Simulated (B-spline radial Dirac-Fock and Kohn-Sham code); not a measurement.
Subshell photoionisation cross sections of Fl against photon energy

System: the free flerovium atom, configuration 1s2 2s2 2p6 3s2 3p6 3d10 4s2 4p6 4d10 4f14 5s2 5p6 5d10 5f14 6s2 6p6 6d10 7s2 7p2 (predicted ground configuration).

Input of the calculation (task.json; shells as n, l, electrons):

```json
{"items": [{
  "Z": 114,
  "q": 0,
  "cfg": [[1, 0, 2], [2, 0, 2], [2, 1, 6], [3, 0, 2], [3, 1, 6], [3, 2, 10], [4, 0, 2], [4, 1, 6], [4, 2, 10], [4, 3, 14], [5, 0, 2], [5, 1, 6], [5, 2, 10], [5, 3, 14], [6, 0, 2], [6, 1, 6], [6, 2, 10], [7, 0, 2], [7, 1, 2]],
  "A": 290,
  "rrms": 6.1036,
  "do": ["binding", "quiet", "photo", "scan"],
  "hv": [21.22, 40.81, 60, 80, 100, 150, 200, 300, 400, 600, 800, 1000, 1253.6, 1486.9, 2000, 2984.4, 4000, 5414.7, 6000, 8047.8, 9251.7, 12000, 15000, 17479.3, 22162.9, 30000, 40000, 59318.2, 80000, 100000, 150000, 200000]
}]}
```

Run with: `python xray_run.py task.json out`

Model: independent-particle photoionisation in a Dirac-Hartree-Slater potential with a Latter tail, all multipoles, thresholds from Dirac-Fock ΔSCF. Program: an atomic code on a B-spline grid. Values are in kb per electron; a dash marks an energy below the computed threshold.

```csv
hν (eV),3s,3p1/2,3d3/2,3d5/2,6d5/2
40.81,–,–,–,–,4660
60,–,–,–,–,1320
80,–,–,–,–,478
100,–,–,–,–,208
150,–,–,–,–,45.9
200,–,–,–,–,17.4
300,–,–,–,–,8.38
400,–,–,–,–,7.09
600,–,–,–,–,5.76
800,–,–,–,–,4.60
1000,–,–,–,–,3.68
1253.6,–,–,–,–,2.82
1486.9,–,–,–,–,2.24
2000,–,–,–,–,1.43
2984.4,–,–,–,–,0.710
4000,–,–,–,–,0.398
5414.7,–,–,–,–,0.206
6000,–,–,–,–,0.162
8047.8,–,–,14.5,12.4,0.0798
9251.7,–,–,9.83,8.24,0.0559
12000,1.99,2.77,4.63,3.75,0.0279
15000,1.47,2.22,2.37,1.86,0.0149
17479.3,1.17,1.83,1.47,1.14,0.00948
22162.9,0.807,1.29,0.692,0.518,0.00461
30000,0.482,0.763,0.256,0.184,0.00176
40000,0.283,0.436,0.0972,0.0671,0.000679
59318.2,0.130,0.189,0.0249,0.0162,0.000175
80000,0.0697,0.0962,0.00871,0.00541,6.09e-05
100000,0.0431,0.0570,0.00396,0.00238,2.74e-05
150000,0.0176,0.0214,0.000948,0.000536,6.42e-06
200000,0.00927,0.0105,0.000348,0.000189,2.31e-06
```

At 200000 eV the multipoles beyond E1 give 17.2 % of 3s, 37.6 % of 3p1/2, 71.5 % of 3d3/2, 72.8 % of 3d5/2, 72.0 % of 6d5/2.
